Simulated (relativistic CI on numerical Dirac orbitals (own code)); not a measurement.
Method of calculation: Dirac-Coulomb-Breit CI, orbitals from a KLI potential per configuration, model QED, unscaled Slater integrals (own radial code, finite nucleus).

Configuration list (outside the closed core [Ne]): 3s²3p⁶3d⁵, 3s²3p⁵3d⁶, 3s²3p⁴3d⁷, 3s3p⁶3d⁶, 3p⁶3d⁷, 3s3p⁵3d⁷, 3s²3p⁶3d⁴4s, 3s²3p⁶3d⁴4p, 3s²3p⁴3d⁶4s, 3s²3p⁶3d⁴4d, 3s²3p⁵3d⁵4s, 3s²3p⁶3d⁴4f, 3s²3p⁴3d⁶4p, 3s²3p⁶3d³4s², 3s²3p⁵3d⁵4p, 3s²3p⁶3d³4s4p, 3s3p⁵3d⁶4s, 3s²3p⁶3d³4s4d, 3s²3p⁶3d⁴5s, 3s²3p⁶3d³4p², 3s²3p⁵3d⁴4s², 3s3p⁶3d⁵4s, 3s²3p⁶3d⁴5d, 3s²3p⁶3d⁴5g, 3s²3p⁶3d³4d², 3p⁶3d⁵4s². Levels of other configurations are missing.

At this charge energies of transitions that change n are usually good to better than 1 %, and those within a shell (Δn = 0) to a few per cent.

Outline of the computed level scheme of Rg LXXXIX. Lowest level of each configuration: 3s²3p⁶3d⁵ ²D5/2 at 0.00 eV; 3s²3p⁵3d⁶ ⁴G°11/2 at 1004.54 eV.

Some strong electric-dipole decays among the lowest 45 levels: 3s²3p⁵3d⁶ ²D°5/2 → 3s²3p⁶3d⁵ ²D5/2 (1.3e+13 s⁻¹); 3s²3p⁵3d⁶ ²P°3/2 → 3s²3p⁶3d⁵ ²D5/2 (1.1e+13 s⁻¹); 3s²3p⁵3d⁶ ²F°7/2 → 3s²3p⁶3d⁵ ²D5/2 (3.6e+12 s⁻¹); 3s²3p⁵3d⁶ ⁴D°7/2 → 3s²3p⁶3d⁵ ²D5/2 (1.1e+12 s⁻¹); 3s²3p⁵3d⁶ ²P°3/2 → 3s²3p⁶3d⁵ ²D5/2 (2.3e+11 s⁻¹); 3s²3p⁵3d⁶ ²P°1/2 → 3s²3p⁶3d⁵ ⁴D3/2 (5.7e+10 s⁻¹); 3s²3p⁵3d⁶ ²D°5/2 → 3s²3p⁶3d⁵ ⁴G7/2 (5.2e+10 s⁻¹); 3s²3p⁵3d⁶ ⁴G°11/2 → 3s²3p⁶3d⁵ ²H11/2 (4.7e+10 s⁻¹).

LS names give the leading component of a level, which can be under half, so a name can repeat, a term be missing and a line seem to break the LS rules.

Run time: the calculation behind this took 16 s (wall time) on one thread (processor not recorded).
